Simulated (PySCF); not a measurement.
Ground-state electric properties of a mixed set of molecules.

All values: CAM-B3LYP/def2-SVPD (PySCF) at PBE0-D3(BJ)/def2-SVP geometries, gas phase, one conformer each. Core orbitals are frozen in the response; Δα² is half the sum of the squared differences of the principal polarisabilities. Dipoles and anisotropies that the point group forbids are given as zero.

(1) Rank by mean static polarisability, highest first.
A. `C[Si](C)(C)N=C=O`
B. `C=CS(F)(F)(F)(F)F`
C. `O1C[C@@H](C(=O)C(F)(F)F)C1=O`
D. `C(C)CC(C)C`

(2) Rank by vertical ionisation energy (ΔSCF), lowest first.
A. `CC(C)C(C)C`
B. `C=CS(F)(F)(F)(F)F`
C. `CCCC(C)C`

(3) Rank by HOMO–LUMO gap, highest first.
A. `CCCC(C)C`
B. `C=CS(F)(F)(F)(F)F`
C. `O=C1OC[C@H]1C(=O)C(F)(F)F`
D. `CCC(C)(C)C`

Answers

(1) A (12.36 Å³), D (11.27 Å³), C (9.87 Å³), B (7.80 Å³).

(2) A (10.73 eV), C (10.86 eV), B (11.60 eV).

(3) A (11.61 eV), D (11.39 eV), B (10.40 eV), C (9.06 eV).

All values together:

```json
{"SMILES": "C[Si](C)(C)N=C=O", "formula": "C4H9NOSi", "μ (D)": "3.34", "HOMO (eV)": "-9.55", "LUMO (eV)": "0.82", "α (Å³)": "12.36", "Δα (Å³)": "3.93", "electrons": "62", "α per electron (Å³)": "0.199", "ΔSCF removal energy (eV)": "–"}
{"SMILES": "CCCCCC", "formula": "C6H14", "μ (D)": "0.00", "HOMO (eV)": "-10.23", "LUMO (eV)": "1.48", "α (Å³)": "11.36", "Δα (Å³)": "3.29", "electrons": "50", "α per electron (Å³)": "0.227", "ΔSCF removal energy (eV)": "10.91"}
{"SMILES": "CC(C)C(C)C", "formula": "C6H14", "μ (D)": "0.15", "HOMO (eV)": "-10.02", "LUMO (eV)": "1.35", "α (Å³)": "11.12", "Δα (Å³)": "1.25", "electrons": "50", "α per electron (Å³)": "0.222", "ΔSCF removal energy (eV)": "10.73"}
{"SMILES": "CCC(C)(C)C", "formula": "C6H14", "μ (D)": "0.06", "HOMO (eV)": "-10.10", "LUMO (eV)": "1.29", "α (Å³)": "11.15", "Δα (Å³)": "1.02", "electrons": "50", "α per electron (Å³)": "0.223", "ΔSCF removal energy (eV)": "10.80"}
{"SMILES": "CCCC(C)C", "formula": "C6H14", "μ (D)": "0.13", "HOMO (eV)": "-10.17", "LUMO (eV)": "1.44", "α (Å³)": "11.27", "Δα (Å³)": "2.39", "electrons": "50", "α per electron (Å³)": "0.225", "ΔSCF removal energy (eV)": "10.86"}
{"SMILES": "O=C1OC[C@H]1C(=O)C(F)(F)F", "formula": "C5H3F3O3", "μ (D)": "3.88", "HOMO (eV)": "-10.32", "LUMO (eV)": "-1.25", "α (Å³)": "9.87", "Δα (Å³)": "2.60", "electrons": "84", "α per electron (Å³)": "0.117", "ΔSCF removal energy (eV)": "–"}
{"SMILES": "C=CS(F)(F)(F)(F)F", "formula": "C2H3F5S", "μ (D)": "3.47", "HOMO (eV)": "-10.60", "LUMO (eV)": "-0.20", "α (Å³)": "7.80", "Δα (Å³)": "2.71", "electrons": "76", "α per electron (Å³)": "0.103", "ΔSCF removal energy (eV)": "11.60"}
```

Conformers: `[CH3:1][CH2:2][CH2:3][CH2:4][CH2:5][CH3:6]` with C1–C2–C3–C4 180°, C2–C3–C4–C5 180°, C3–C4–C5–C6 180°; `[CH3:1][CH:2]([CH3:3])[CH:4]([CH3:5])[CH3:6]` with C1–C2–C4–C5 65°; `[CH3:1][CH2:2][CH2:3][CH:4]([CH3:5])[CH3:6]` with C1–C2–C3–C4 -176°, C2–C3–C4–C5 174°; `[O:1]=[C:2]1[O:3][CH2:4][C@H:5]1[C:6](=[O:7])[C:8]([F:9])([F:10])[F:11]` with C4–C5–C6–O7 -5°.

A dash marks a removal energy that wasn't run or isn't settled.

Q: By how much does the ΔSCF value exceed −ε(HOMO) over the species that have both?

A: By 0.69 to 1.00 eV, 0.76 eV on average, over 5 species.

Timing: 7 timed runs behind this (TDDFT CAM-B3LYP/def2-SVPD; inputs of 11 to 20 atoms) needed 2 to 5.7 min of wall time each (median 3.1 min), on one thread of Intel Xeon Platinum 8488C or Intel Xeon at 2.5 GHz (where recorded). Some hosts were shared, so the times are rough.
